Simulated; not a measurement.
The numbers below are computed, except where a source is named.
Initial-state core-level shifts of neutral rutherfordium when its valence configuration changes from [Rn] 5f14 6d2 7s2. Code: a radial shooting solver on a logarithmic mesh with Libxc functionals. Model: scalar-relativistic Kohn-Sham, PBE, spin-polarised, spherical densities, finite nucleus; open shells are filled with parallel spins first (spin-orbit coupling, left out, can overturn this in heavy ions); Fermi nuclear charge, rms radius 5.95 fm (estimated from 0.836 A^(1/3) + 0.57 fm). Shifts are changes of the shell-averaged eigenvalues in eV (positive: less bound); the change of the density at the nucleus, which sets a Mossbauer isomer shift, is in e/bohr^3, on a base of 1.951e+07.

| valence | 3p | 4f | 5d | 6s | density at nucleus |
|---|---|---|---|---|---|
| 5f12 6d4 7s2 | -13.907 | -13.753 | -12.078 | -7.590 | +745 |
| 5f14 6d3 7s1 | +0.972 | +0.970 | +0.993 | +1.038 | -478 |
| 5f14 6d2 7s1.5 7p0.5 | -0.846 | -0.848 | -0.848 | -0.851 | -204 |
| 5f13.5 6d2.5 7s2 | -3.392 | -3.365 | -3.008 | -1.963 | +184 |
| 5f12.5 6d3.5 7s2 | -10.341 | -10.237 | -9.043 | -5.749 | +556 |
| 5f13 6d2 7s2 7p1 | -10.019 | -9.954 | -9.219 | -7.100 | +518 |
| 5f13.5 6d2 7s2 7p0.5 | -4.898 | -4.870 | -4.525 | -3.499 | +253 |
| 5f13 6d3 7s2 | -6.837 | -6.775 | -6.020 | -3.876 | +369 |
| 5f14 6d2 7p2 | -3.324 | -3.330 | -3.331 | -3.344 | -963 |

Timing: 10 timed runs behind this needed 0.48 to 0.51 s of wall time each (median 0.49 s), on one thread (processor not recorded).
